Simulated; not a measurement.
Reactions of `C[S][Na]`.

Calculated with an electronic-structure code (gas phase, PBE0-D4/def2-TZVP geometries, no zero-point term in ΔE). CCSD(T)/CBS is the MP2 limit (def2-TZVPP, def2-QZVPP) plus CCSD(T) − MP2 in def2-TZVPP, frozen cores. This one scheme is used for every species. def2 core potentials past Kr. For Br, Ge, I, Na, Se outer-core shells are correlated without core-valence functions, which leaves a few kJ/mol of doubt a bond. Scalar relativity is left out up to krypton. One conformer a species, not always the lowest.

```json
{"reaction": "`C[S][Na]` + `[Cl][Al]([Cl])[Br]` → `[Na][Br]` + `C[S][Al]([Cl])[Cl]`", "MP2/CBS(def2) (kJ/mol)": "-78", "CCSD(T)/CBS(def2) (kJ/mol)": "-79"}
{"reaction": "`C[S][Na]` + HBr → `[Na][Br]` + CH₃SH", "MP2/CBS(def2) (kJ/mol)": "-127", "CCSD(T)/CBS(def2) (kJ/mol)": "-126"}
{"reaction": "`C[S][Na]` + `Cl[SiH](Cl)I` → `[Na][I]` + `CS[SiH](Cl)Cl`", "MP2/CBS(def2) (kJ/mol)": "-122", "CCSD(T)/CBS(def2) (kJ/mol)": "-122"}
{"reaction": "`C[S][Na]` + `[CH3][Ge]([NH2])([OH])[Cl]` → `C[O][Ge]([CH3])([NH2])[Cl]` + `[Na][SH]`", "MP2/CBS(def2) (kJ/mol)": "22", "CCSD(T)/CBS(def2) (kJ/mol)": "16"}
{"reaction": "`C[S][Na]` + H₂O → `[OH][Na]` + CH₃SH", "MP2/CBS(def2) (kJ/mol)": "43", "CCSD(T)/CBS(def2) (kJ/mol)": "45"}
{"reaction": "`C[S][Na]` + HI → `[Na][I]` + CH₃SH", "MP2/CBS(def2) (kJ/mol)": "-141", "CCSD(T)/CBS(def2) (kJ/mol)": "-137"}
{"reaction": "`C[S][Na]` + NH₃ → `[NH2][Na]` + CH₃SH", "MP2/CBS(def2) (kJ/mol)": "117", "CCSD(T)/CBS(def2) (kJ/mol)": "117"}
{"reaction": "`C[S][Na]` + `N[SiH]([SiH3])S` → `[Na][SH]` + `CS[SiH](N)[SiH3]`", "MP2/CBS(def2) (kJ/mol)": "-33", "CCSD(T)/CBS(def2) (kJ/mol)": "-32"}
{"reaction": "`C[S][Na]` + H₂S → `[Na][SH]` + CH₃SH", "MP2/CBS(def2) (kJ/mol)": "-27", "CCSD(T)/CBS(def2) (kJ/mol)": "-27"}
{"reaction": "`C[S][Na]` + `C1[SiH2][Se]1` → `C[SiH]1C[Se]1` + `[Na][SH]`", "MP2/CBS(def2) (kJ/mol)": "-93", "CCSD(T)/CBS(def2) (kJ/mol)": "-91"}
```

Largest T1 diagnostic: 0.012, for `N[SiH]([SiH3])S`.

Wall-clock times of runs on species here (2 to 14 atoms): PBE0-D4/def2-TZVPP single point (22 runs), 0.2 to 17 s each on 2 to 4 threads, plus one NVIDIA H100 GPU for 2 of the runs; MP2/def2-QZVPP single point (11 runs), 4.5 to 41 s each on 2 to 4 threads, plus one NVIDIA H100 GPU for 4 of the runs. They ran on various AMD EPYC, Arm Neoverse and Intel Xeon processors (where recorded). Some hosts and some GPUs were shared, so the times are rough. The program was a development build.
